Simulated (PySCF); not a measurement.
**Ac⁺: excitation energy**

Ac⁺ [Rn] 7s2 (1S) → Ac⁺ [Rn] 6d1 7s1 (3D), as a difference of total energies. Computed with PySCF 2.14 in ANO-RCC-VTZP (9s8p6d4f2g1h, 120 functions), with the spin-free X2C one-electron Hamiltonian (Gaussian nucleus). The calculations carry no spin-orbit coupling.

```json
{"method": "UHF", "excitation energy (eV)": "0.289", "error (eV)": "-0.476"}
{"method": "BP86", "excitation energy (eV)": "0.510", "error (eV)": "-0.255"}
{"method": "BHandHLYP", "excitation energy (eV)": "0.687", "error (eV)": "-0.078"}
```

Reference: 0.765 eV (measured; NIST levels, between the centres of gravity of the two terms).
